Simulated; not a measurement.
Reactions of C$_{2}$H$_{6}$B$_{2}$, SMILES `BC(B)=C`.

Program: an electronic-structure code. Geometries: PBE0-D4/def2-TZVP. ΔE: electronic, gas phase. CBS: MP2 limit from def2 TZ/QZ plus the TZ coupled-cluster correction, frozen cores. This one scheme is used for every species. DFT in def2-TZVPP. For Ga, Ge outer-core shells are correlated without core-valence functions, which leaves a few kJ/mol of doubt a bond. Scalar relativity is left out up to krypton. Each species was taken in one conformer, which may not be the lowest.

| reaction | HF/CBS(def2) (eV) | r2SCAN-D4 (eV) | CCSD(T)/CBS(def2) (eV) |
| --- | --- | --- | --- |
| `BC(B)=C` + `[NH2][GeH3]` → `BC(=C)[NH][GeH3]` + BH₃ | 0.71 | 0.50 | 0.57 |
| `BC(B)=C` + `[OH][GeH3]` → `BC(=C)[O][GeH3]` + BH₃ | 0.88 | 0.72 | 0.81 |
| `BC(B)=C` + `BO` → `BOB` + `BC=C` | -1.12 | -0.97 | -0.98 |
| `BC(B)=C` + `[AlH2][SH]` → `B[S][AlH2]` + `BC=C` | -0.58 | -0.74 | -0.70 |
| `BC(B)=C` + `N[SiH2]CO` → `BN[SiH2]CO` + `BC=C` | -1.24 | -1.27 | -1.25 |
| `BC(B)=C` + `Cl[SiH]1N[SiH2]1` → `BN1[SiH2][SiH]1Cl` + `BC=C` | -1.03 | -1.08 | -1.05 |
| `BC(B)=C` + `[NH2][GaH2]` → `B[NH][GaH2]` + `BC=C` | -1.22 | -1.26 | -1.22 |
| `BC(B)=C` + `OC(O)O` → `BOC(O)O` + `BC=C` | -1.28 | -1.33 | -1.28 |
| `BC(B)=C` + `CS[SiH2]O` → `BO[SiH2]SC` + `BC=C` | -1.28 | -1.27 | -1.24 |
| `BC(B)=C` + `[OH][GeH3]` → `B[O][GeH3]` + `BC=C` | -1.40 | -1.40 | -1.37 |

Largest T1 diagnostic: 0.014, for `[NH2][GaH2]`.

Wall times of runs on species here (4 to 13 atoms): PBE0-D4/def2-TZVPP single point (22 runs), 0.4 to 6 s each on 2 to 4 threads, plus one NVIDIA H100 GPU for one of the runs; PBE0-D4/def2-TZVP vibrational analysis (17 runs), 3.5 s to 3.1 min each on 2 to 4 threads. They ran on various AMD EPYC, Arm Neoverse and Intel Xeon processors (where recorded). Some hosts and some GPUs were shared with other jobs. The program was a development build.
